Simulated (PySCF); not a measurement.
PySCF input for KCl, SMILES [K][Cl], r2SCAN/def2-TZVPD. Coordinates come from a PBE0-D3(BJ)/def2-TZVPD optimisation.

```python
import numpy as np
from pyscf import gto, scf, dft, lo
from pyscf.data import radii
from pyscf.prop.polarizability import rks as pol

mol = gto.M(
    atom='''
    K     0.00000000    0.00000000   -1.27229451
    Cl    0.00000000    0.00000000    1.42197622
    ''',
    basis='def2-TZVPD',
    charge=0,
    spin=0,
    symmetry=True,
    symmetry_subgroup='C2v',
    max_memory=1600,
    verbose=4,
)
mf = dft.RKS(mol, xc='r2scan').density_fit(auxbasis='def2-universal-jkfit')
mf.grids.level = 4
mf.conv_tol = 1e-10
mf.max_cycle = 100
mf.kernel()
mf.analyze()

# [left out here: the lines that compute and print the populations (including IAO charges, via lo.iao.iao), bond orders and multipoles]
```

It prints:

```
PySCF version 2.14.0

[INPUT] verbose = 4
[INPUT] num. atoms = 2
[INPUT] num. electrons = 36
[INPUT] charge = 0
[INPUT] spin (= nelec alpha-beta = 2S) = 0
[INPUT] symmetry True subgroup C2v
[INPUT] Mole.unit = angstrom
[INPUT] Symbol           X                Y                Z      unit          X                Y                Z       unit  Magmom
[INPUT]  1 K      0.000000000000   0.000000000000  -1.272294510000 AA    0.000000000000   0.000000000000  -2.404288173688 Bohr   0.0
[INPUT]  2 Cl     0.000000000000   0.000000000000   1.421976220000 AA    0.000000000000   0.000000000000   2.687145611444 Bohr   0.0

nuclear repulsion = 63.4398901431706
point group symmetry = Coov, use subgroup C2v
symmetry origin: [0.00000000e+00 0.00000000e+00 2.62461973e-09]
symmetry axis x: [1. 0. 0.]
symmetry axis y: [0. 1. 0.]
symmetry axis z: [0. 0. 1.]
num. orbitals of irrep A1 = 37
num. orbitals of irrep A2 = 7
num. orbitals of irrep B1 = 19
num. orbitals of irrep B2 = 19
number of shells = 30
number of NR pGTOs = 140
number of NR cGTOs = 82
basis = def2-TZVPD
ecp = {}


******** <class 'pyscf.df.df_jk.DFSymAdaptedRKS'> ********
method = DFSymAdaptedRKS
initial guess = minao
damping factor = 0
level_shift factor = 0
DIIS = <class 'pyscf.scf.diis.CDIIS'>
diis_start_cycle = 1
diis_space = 8
diis_damp = 0
SCF conv_tol = 1e-10
SCF conv_tol_grad = None
SCF max_cycles = 100
direct_scf = False
XC library pyscf.dft.libxc version 7.1.2
    S. Lehtola, C. Steigemann, M. J. T. Oliveira, and M. A. L. Marques,  SoftwareX 7, 1–5 (2018)
XC functionals = r2scan
    J. W. Furness, A. D. Kaplan, J. Ning, J. P. Perdew, and J. Sun,  J. Phys. Chem. Lett. 11, 8208–8215 (2020)
    J. W. Furness, A. D. Kaplan, J. Ning, J. P. Perdew, and J. Sun,  J. Phys. Chem. Lett. 11, 9248–9248 (2020)
    J. W. Furness, A. D. Kaplan, J. Ning, J. P. Perdew, and J. Sun,  J. Phys. Chem. Lett. 11, 8208–8215 (2020)
    J. W. Furness, A. D. Kaplan, J. Ning, J. P. Perdew, and J. Sun,  J. Phys. Chem. Lett. 11, 9248–9248 (2020)
radial grids:
    Treutler-Ahlrichs [JCP 102, 346 (1995); DOI:10.1063/1.469408] (M4) radial grids

becke partition: Becke, JCP 88, 2547 (1988); DOI:10.1063/1.454033
pruning grids: <function nwchem_prune>
grids dens level: 4
symmetrized grids: True
atomic radii adjust function: <function treutler_atomic_radii_adjust>
small_rho_cutoff = 0
Freeze 0 electrons in irreps []
    36 free electrons in irreps A1 A2 B1 B2
Set gradient conv threshold to 1e-05
Initial guess from minao.
tot grids = 58112
init E= -1059.99094591072
HOMO (B2) = -0.362337712208994  LUMO (A1) = -0.0750812431033019  gap/eV = 7.81665
cycle= 1 E= -1060.09121978918  delta_E= -0.1  |g|= 0.401  |ddm|= 0.99
HOMO (B2) = -0.0713681995960336  LUMO (A1) = -0.0374994468125038  gap/eV = 0.92162
cycle= 2 E= -1059.97529083525  delta_E= 0.116  |g|= 0.748  |ddm|= 1.28
HOMO (B1) = -0.187171228248813  LUMO (A1) = -0.0445520397509362  gap/eV = 3.88087
cycle= 3 E= -1060.1493482209  delta_E= -0.174  |g|= 0.0336  |ddm|= 0.856
HOMO (B1) = -0.182657146122052  LUMO (A1) = -0.0419175428713068  gap/eV = 3.82972
cycle= 4 E= -1060.14948303586  delta_E= -0.000135  |g|= 0.0263  |ddm|= 0.0579
HOMO (B1) = -0.183023599114531  LUMO (A1) = -0.0408334523426923  gap/eV = 3.86919
cycle= 5 E= -1060.14967353674  delta_E= -0.000191  |g|= 0.00391  |ddm|= 0.0183
HOMO (B2) = -0.184073235704847  LUMO (A1) = -0.0407177792475615  gap/eV = 3.90090
cycle= 6 E= -1060.14967741236  delta_E= -3.88e-06  |g|= 0.000392  |ddm|= 0.0039
HOMO (B1) = -0.18413536719269  LUMO (A1) = -0.0407061510330529  gap/eV = 3.90291
cycle= 7 E= -1060.14967744841  delta_E= -3.61e-08  |g|= 0.000128  |ddm|= 0.00048
HOMO (B2) = -0.184146311786531  LUMO (A1) = -0.0406989751936493  gap/eV = 3.90340
cycle= 8 E= -1060.14967745206  delta_E= -3.64e-09  |g|= 1.13e-05  |ddm|= 0.000117
HOMO (B2) = -0.184145462212184  LUMO (A1) = -0.0406981868949643  gap/eV = 3.90340
cycle= 9 E= -1060.14967745208  delta_E= -2.61e-11  |g|= 2.72e-06  |ddm|= 1.4e-05
HOMO (B2) = -0.184144594957679  LUMO (A1) = -0.0406976717384886  gap/eV = 3.90339
Extra cycle  E= -1060.14967745209  delta_E= -4.77e-12  |g|= 2.24e-06  |ddm|= 5.54e-06
converged SCF energy = -1060.14967745209
**** SCF Summaries ****
Total Energy =                       -1060.149677452087644
Nuclear Repulsion Energy =              63.439890143170580
One-electron Energy =                -1588.774957187559266
Two-electron Energy =                  465.185389592301135
Two-electron Coulomb Energy =          526.937297317976117
DFT Exchange-Correlation Energy =      -61.751907725674961
HOMO-LUMO gap [eV] =                     3.903389601098703
Wave-function symmetry = A1
occupancy for each irrep:     A1   A2   B1   B2
                              10    0    4    4
**** MO energy ****
MO #1 (A1 #1), energy= -129.436024207805 occ= 2
MO #2 (A1 #2), energy= -101.045096569106 occ= 2
MO #3 (A1 #3), energy= -13.1099277100935 occ= 2
MO #4 (B1 #1), energy= -10.435531592363 occ= 2
MO #5 (B2 #1), energy= -10.435531592363 occ= 2
MO #6 (A1 #4), energy= -10.4348889453403 occ= 2
MO #7 (A1 #5), energy= -9.2219157827119 occ= 2
MO #8 (A1 #6), energy= -6.95989707453466 occ= 2
MO #9 (B1 #2), energy= -6.95989679015113 occ= 2
MO #10 (B2 #2), energy= -6.95989679015112 occ= 2
MO #11 (A1 #7), energy= -1.34512156989199 occ= 2
MO #12 (B1 #3), energy= -0.723698991937454 occ= 2
MO #13 (B2 #3), energy= -0.723698991937452 occ= 2
MO #14 (A1 #8), energy= -0.721582287751062 occ= 2
MO #15 (A1 #9), energy= -0.6225263645279 occ= 2
MO #16 (A1 #10), energy= -0.191501289771942 occ= 2
MO #17 (B1 #4), energy= -0.184144594957681 occ= 2
MO #18 (B2 #4), energy= -0.184144594957679 occ= 2
MO #19 (A1 #11), energy= -0.0406976717384886 occ= 0
MO #20 (B1 #5), energy= 0.00542162957445314 occ= 0
MO #21 (B2 #5), energy= 0.00542162957445314 occ= 0
MO #22 (A1 #12), energy= 0.0158928860209677 occ= 0
MO #23 (A1 #13), energy= 0.0429276663792031 occ= 0
MO #24 (B1 #6), energy= 0.0711650883839035 occ= 0
MO #25 (B2 #6), energy= 0.0711650883839088 occ= 0
MO #26 (A1 #14), energy= 0.0769139228285814 occ= 0
MO #27 (A1 #15), energy= 0.0804461051140165 occ= 0
MO #28 (A2 #1), energy= 0.0804461938463638 occ= 0
MO #29 (A1 #16), energy= 0.101870885005287 occ= 0
MO #30 (B1 #7), energy= 0.10238005104789 occ= 0
MO #31 (B2 #7), energy= 0.102380051047893 occ= 0
MO #32 (B1 #8), energy= 0.12944940772957 occ= 0
MO #33 (B2 #8), energy= 0.129449407729574 occ= 0
MO #34 (A1 #17), energy= 0.170910242198087 occ= 0
MO #35 (A2 #2), energy= 0.243480411449221 occ= 0
MO #36 (A1 #18), energy= 0.243480611272449 occ= 0
MO #37 (A1 #19), energy= 0.251159863376807 occ= 0
MO #38 (B1 #9), energy= 0.25130391172846 occ= 0
MO #39 (B2 #9), energy= 0.251303911728462 occ= 0
MO #40 (A2 #3), energy= 0.266691279750002 occ= 0
MO #41 (A1 #20), energy= 0.266691500715243 occ= 0
MO #42 (A1 #21), energy= 0.28480438461584 occ= 0
MO #43 (A1 #22), energy= 0.328940516317857 occ= 0
MO #44 (B1 #10), energy= 0.335417055213716 occ= 0
MO #45 (B2 #10), energy= 0.335417055213718 occ= 0
MO #46 (B1 #11), energy= 0.568185397085891 occ= 0
MO #47 (B2 #11), energy= 0.568185397085893 occ= 0
MO #48 (A1 #23), energy= 0.592044599487611 occ= 0
MO #49 (B1 #12), energy= 0.672183003718029 occ= 0
MO #50 (B2 #12), energy= 0.67218300371802 occ= 0
MO #51 (A1 #24), energy= 0.677774552109493 occ= 0
MO #52 (A2 #4), energy= 0.69558917903396 occ= 0
MO #53 (A1 #25), energy= 0.6955932903752 occ= 0
MO #54 (B1 #13), energy= 0.738822372351729 occ= 0
MO #55 (B2 #13), energy= 0.738822372351731 occ= 0
MO #56 (A1 #26), energy= 0.833225675178454 occ= 0
MO #57 (A1 #27), energy= 1.0793134678383 occ= 0
MO #58 (A1 #28), energy= 1.11226018402507 occ= 0
MO #59 (A1 #29), energy= 1.12481550740366 occ= 0
MO #60 (A2 #5), energy= 1.12481595676787 occ= 0
MO #61 (B1 #14), energy= 1.15532121123388 occ= 0
MO #62 (B2 #14), energy= 1.15532121123388 occ= 0
MO #63 (A1 #30), energy= 1.2679605797689 occ= 0
MO #64 (A1 #31), energy= 2.04751588891892 occ= 0
MO #65 (A2 #6), energy= 2.04752208900475 occ= 0
MO #66 (B1 #15), energy= 2.08908073714646 occ= 0
MO #67 (B2 #15), energy= 2.08908073714647 occ= 0
MO #68 (A1 #32), energy= 2.11883667322315 occ= 0
MO #69 (A2 #7), energy= 2.21898770810249 occ= 0
MO #70 (A1 #33), energy= 2.21899290841928 occ= 0
MO #71 (B1 #16), energy= 2.22347427213366 occ= 0
MO #72 (B2 #16), energy= 2.22347427213366 occ= 0
MO #73 (B1 #17), energy= 2.24189496068457 occ= 0
MO #74 (B2 #17), energy= 2.24189496068458 occ= 0
MO #75 (A1 #34), energy= 2.32770735258838 occ= 0
MO #76 (B1 #18), energy= 2.46463550527971 occ= 0
MO #77 (B2 #18), energy= 2.46463550527971 occ= 0
MO #78 (A1 #35), energy= 2.58799486298926 occ= 0
MO #79 (B1 #19), energy= 10.9293736733208 occ= 0
MO #80 (B2 #19), energy= 10.9293736733208 occ= 0
MO #81 (A1 #36), energy= 11.0215526608428 occ= 0
MO #82 (A1 #37), energy= 24.9864356067465 occ= 0
 ** Mulliken pop on meta-lowdin orthogonal AOs  **
 ** Mulliken pop  **
pop of  0 K 1s            1.99999
pop of  0 K 2s            1.99986
pop of  0 K 3s            1.99908
pop of  0 K 4s            0.07319
pop of  0 K 5s            0.00262
pop of  0 K 6s            0.00038
pop of  0 K 2px           1.99997
pop of  0 K 2py           1.99997
pop of  0 K 2pz           1.99996
pop of  0 K 3px           1.99958
pop of  0 K 3py           1.99958
pop of  0 K 3pz           1.99871
pop of  0 K 4px           0.00143
pop of  0 K 4py           0.00143
pop of  0 K 4pz           0.00020
pop of  0 K 5px           0.00028
pop of  0 K 5py           0.00028
pop of  0 K 5pz           0.00046
pop of  0 K 6px           0.00034
pop of  0 K 6py           0.00034
pop of  0 K 6pz           0.00006
pop of  0 K 3dxy          0.00000
pop of  0 K 3dyz          0.00373
pop of  0 K 3dz^2         0.00997
pop of  0 K 3dxz          0.00373
pop of  0 K 3dx2-y2       0.00000
pop of  0 K 4dxy          0.00000
pop of  0 K 4dyz          0.00095
pop of  0 K 4dz^2         0.00159
pop of  0 K 4dxz          0.00095
pop of  0 K 4dx2-y2       0.00000
pop of  0 K 5dxy          0.00000
pop of  0 K 5dyz          0.00238
pop of  0 K 5dz^2         0.00146
pop of  0 K 5dxz          0.00238
pop of  0 K 5dx2-y2       0.00000
pop of  1 Cl 1s           1.99999
pop of  1 Cl 2s           1.99979
pop of  1 Cl 3s           1.96148
pop of  1 Cl 4s           0.00154
pop of  1 Cl 5s           0.00022
pop of  1 Cl 6s           0.00013
pop of  1 Cl 2px          1.99994
pop of  1 Cl 2py          1.99994
pop of  1 Cl 2pz          1.99994
pop of  1 Cl 3px          1.97642
pop of  1 Cl 3py          1.97642
pop of  1 Cl 3pz          1.94182
pop of  1 Cl 4px          0.01118
pop of  1 Cl 4py          0.01118
pop of  1 Cl 4pz          0.00469
pop of  1 Cl 5px          0.00043
pop of  1 Cl 5py          0.00043
pop of  1 Cl 5pz          0.00022
pop of  1 Cl 6px          0.00001
pop of  1 Cl 6py          0.00001
pop of  1 Cl 6pz          0.00038
pop of  1 Cl 7px          0.00001
pop of  1 Cl 7py          0.00001
pop of  1 Cl 7pz          0.00007
pop of  1 Cl 3dxy         0.00000
pop of  1 Cl 3dyz         0.00160
pop of  1 Cl 3dz^2        0.00170
pop of  1 Cl 3dxz         0.00160
pop of  1 Cl 3dx2-y2      0.00000
pop of  1 Cl 4dxy         0.00000
pop of  1 Cl 4dyz         0.00119
pop of  1 Cl 4dz^2        0.00043
pop of  1 Cl 4dxz         0.00119
pop of  1 Cl 4dx2-y2      0.00000
pop of  1 Cl 5dxy         0.00000
pop of  1 Cl 5dyz         0.00054
pop of  1 Cl 5dz^2        0.00001
pop of  1 Cl 5dxz         0.00054
pop of  1 Cl 5dx2-y2      0.00000
pop of  1 Cl 4f-3         0.00000
pop of  1 Cl 4f-2         0.00000
pop of  1 Cl 4f-1         0.00002
pop of  1 Cl 4f+0         0.00003
pop of  1 Cl 4f+1         0.00002
pop of  1 Cl 4f+2         0.00000
pop of  1 Cl 4f+3         0.00000
 [note: PySCF takes these on meta-Lowdin orbitals]
 ** Mulliken atomic charges  **
charge of    0K =      0.89512
charge of    1Cl =     -0.89512
Dipole moment(X, Y, Z, Debye):  0.00000,  0.00000, -10.37820
[traceback left out]
AttributeError: module 'pyscf.gto.basis.minao' has no attribute 'K'

During handling of the above exception, another exception occurred:

[traceback left out]
KeyError: 'Basis set minao does not exist'

During handling of the above exception, another exception occurred:

[traceback left out]
pyscf.lib.exceptions.BasisNotFoundError: Basis set not found for K in minao
```

The SCF converged. The run then crashed in the IAO population step, because PySCF's default reference basis for IAOs, minao, has no entry for K.
